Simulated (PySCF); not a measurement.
A series of substituents X on one scaffold: cyclopropyl-X. All species are isolated molecules in the gas phase. One relaxed conformer stands for each flexible species; it need not be the lowest. Strings in code marks are SMILES.

The vertical ionisation energy (Delta-SCF) from two functionals at the same geometries (B3LYP-D3(BJ)/def2-TZVP), both in PySCF: PBE-D3(BJ)/def2-TZVP and B3LYP-D3(BJ)/def2-TZVP. B3LYP has the VWN-RPA correlation part, as in Gaussian. Delta-SCF ions had no search for a lower state. 

```
species                                           PBE-D3(BJ)/def2-TZVP (eV)  B3LYP-D3(BJ)/def2-TZVP (eV)
------------------------------------------------  -------------------------  ---------------------------
X = methoxy                                                            9.05                         9.34
X = amino (`C1CC1N`)                                                   8.97                         9.24
X = silyl                                                             10.07                        10.35
X = methylthio (`CSC1CC1` (C–S–C–C torsion 76°))                       8.24                         8.41
X = vinyl (`C(=C)C1CC1` (C–C–C–C torsion 145°))                        8.79                         8.88
X = methylamino                                                        8.42                         8.65
X = thioformyl                                                         8.32                         8.43
```

Over these rows, drawn at random from the members with no instability flagged (it was tested for open shells, ions and some series alone), PBE minus B3LYP-D3(BJ): mean -0.21 eV, from -0.29 eV to -0.09 eV.
